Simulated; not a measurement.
The numbers below are computed, except where a source is named.
All-electron atom: the francium ion Fr43+ in [Kr] 4d8.

Code: a radial shooting solver on a logarithmic mesh with Libxc functionals. Model: scalar-relativistic Kohn-Sham, SCAN, spin-polarised, spherical densities, finite nucleus; open shells are filled with parallel spins first (spin-orbit coupling, left out, can overturn this in heavy ions); meta-GGA in the generalised Kohn-Sham scheme; Fermi nuclear charge, rms radius 5.6951 fm.

Energy parts (hartree):
| part | energy |
|---|---|
| total | -23075.7053 |
| kinetic | 26720.1777 |
| electron-nucleus | -54678.9678 |
| Hartree | 5232.4570 |
| exchange-correlation | -349.3722 |

Orbitals (lengths in bohr, moments of r in powers of bohr; <r^-3> diverges for s and p1/2; r(90%) holds 90 % of the orbital's charge):
\begin{tabular}{lrrrrrr}
orbital & occ. & eigenvalue (hartree) & <1/r> & r(90%) & <r^-3> & <r^4> \\ \hline
1s up & 1 & -3798.745 & 111.3 & 0.0273 & - & 2.627e-07 \\
1s down & 1 & -3798.738 & 111.3 & 0.0273 & - & 2.627e-07 \\
2s up & 1 & -754.7520 & 26.23 & 0.0969 & - & 0.00003686 \\
2s down & 1 & -754.6855 & 26.23 & 0.0969 & - & 0.00003687 \\
2p up & 3 & -649.1339 & 22.51 & 0.0934 & 37610 & 0.00003194 \\
2p down & 3 & -649.0640 & 22.51 & 0.0934 & 37610 & 0.00003194 \\
3s up & 1 & -239.5463 & 9.791 & 0.233 & - & 0.001260 \\
3s down & 1 & -239.4973 & 9.791 & 0.233 & - & 0.001259 \\
3p up & 3 & -209.4979 & 8.730 & 0.242 & 9115 & 0.001432 \\
3p down & 3 & -209.4409 & 8.731 & 0.242 & 9116 & 0.001430 \\
3d up & 5 & -181.5373 & 8.132 & 0.226 & 1058 & 0.001084 \\
3d down & 5 & -181.4527 & 8.132 & 0.226 & 1058 & 0.001083 \\
4s up & 1 & -104.3874 & 4.574 & 0.463 & - & 0.02012 \\
4s down & 1 & -104.0978 & 4.571 & 0.463 & - & 0.02017 \\
4p up & 3 & -93.56612 & 4.167 & 0.488 & 2839 & 0.02464 \\
4p down & 3 & -93.28578 & 4.163 & 0.489 & 2834 & 0.02471 \\
4d up & 5 & -82.47524 & 3.874 & 0.498 & 321.3 & 0.02619 \\
4d down & 3 & -82.19695 & 3.872 & 0.499 & 321.1 & 0.02628 \\
\end{tabular}

The highest occupied level is 4d down at -2236.7 eV. Spin moment in Bohr magnetons: 2.

Run time: the run behind this needed 0.17 s (wall time) on one thread (processor not recorded).
